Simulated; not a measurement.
Cost and result up the ladder for trans-Fe(CN)2(en)2 (C₆H₁₆FeN₆) (29 atoms). The state is a singlet with charge 0. Geometry: r2SCAN-D4/def2-SVP.

```
atom    x (Å)    y (Å)    z (Å)
 Fe1   0.0000   0.0001  -0.0001
  C2   0.0789  -0.0210   1.9205
  N3   0.1278  -0.0341   3.0984
  C4  -0.0788   0.0203  -1.9208
  N5  -0.1274   0.0305  -3.0987
  N6   1.8683  -0.7778  -0.0829
  C7   2.7736   0.3198  -0.4704
  C8   2.3426   1.5649   0.2821
  N9   0.9193   1.8049  -0.0201
 H10   2.1306  -1.1402   0.8383
 H11   1.9535  -1.5414  -0.7570
 H12   3.8368   0.0915  -0.2704
 H13   2.6505   0.4763  -1.5549
 H14   2.4205   1.3917   1.3683
 H15   2.9888   2.4228   0.0194
 H16   0.8242   2.2288  -0.9474
 H17   0.5328   2.4576   0.6650
 N18  -1.8681   0.7781   0.0872
 C19  -2.8031  -0.3115  -0.2492
 C20  -2.3132  -1.5725   0.4380
 N21  -0.9196  -1.8045   0.0154
 H22  -2.0539   1.1199   1.0345
 H23  -2.0074   1.5563  -0.5606
 H24  -3.8462  -0.0886   0.0420
 H25  -2.7691  -0.4440  -1.3433
 H26  -2.3020  -1.4234   1.5304
 H27  -2.9795  -2.4250   0.2101
 H28  -0.9009  -2.2076  -0.9258
 H29  -0.4791  -2.4720   0.6519
```

The program on 2 threads of AMD EPYC 7R13 on a shared host and a share (18 GiB) of an NVIDIA H100 80GB HBM3. Times are rough, and most runs start from the orbitals of an earlier one. No level here is sound enough to serve as a yardstick. Binding counts from free atoms at the same level (Fe quintet, C triplet, N quartet, H doublet; other spins of the atoms weren't run), without zero-point energy or a counterpoise term.

The 6-31G sets use Cartesian d functions. LC-ωPBE has ω = 0.4 bohr⁻¹. B3LYP takes the VWN-RPA correlation. Single mean-field runs in def2-TZVP are fitted with def2-universal-jkfit.

Run but left out: HF/STO-3G, HF/6-31G (restricted singlet, unstable in another Hartree–Fock run and untested here); MP2/def2-TZVP, CCSD(T)/def2-SVP (restricted singlet, unstable towards broken spin symmetry).

```
                          level  functions  wall time
                PBE-D4/def2-SVP        279      1.9 s
               PBE0-D4/def2-SVP        279        2 s
              PBE0-D4/def2-TZVP        513      2.5 s
          LDA (SPW92)/def2-TZVP        513      2.7 s
                 B3LYP-D4/6-31G        169      2.8 s
 PBE-D4/def2-TZVP (with forces)        513        3 s
            r2SCAN-D4/def2-TZVP        513      3.1 s
           r2SCANh-D4/def2-TZVP        513      3.3 s
LC-ωPBE/def2-TZVP (with forces)        513      3.7 s
```

(1) Estimate what each level gives for the binding energy per atom (eV).

## Answers

(1) 
```tsv
level	binding energy per atom (eV)	remarks
PBE-D4/def2-SVP	4.30	restricted SCF unstable in HF
PBE0-D4/def2-SVP	4.14	restricted SCF unstable in HF
PBE0-D4/def2-TZVP	4.10	restricted SCF unstable in HF
LDA (SPW92)/def2-TZVP	4.80	restricted SCF unstable in HF
B3LYP-D4/6-31G	3.98	restricted SCF unstable in HF
PBE-D4/def2-TZVP (with forces)	4.25	restricted SCF unstable in HF
r2SCAN-D4/def2-TZVP	4.09	restricted SCF unstable in HF
r2SCANh-D4/def2-TZVP	4.04	restricted SCF unstable in HF
LC-ωPBE/def2-TZVP (with forces)	4.08	restricted SCF unstable in HF
```
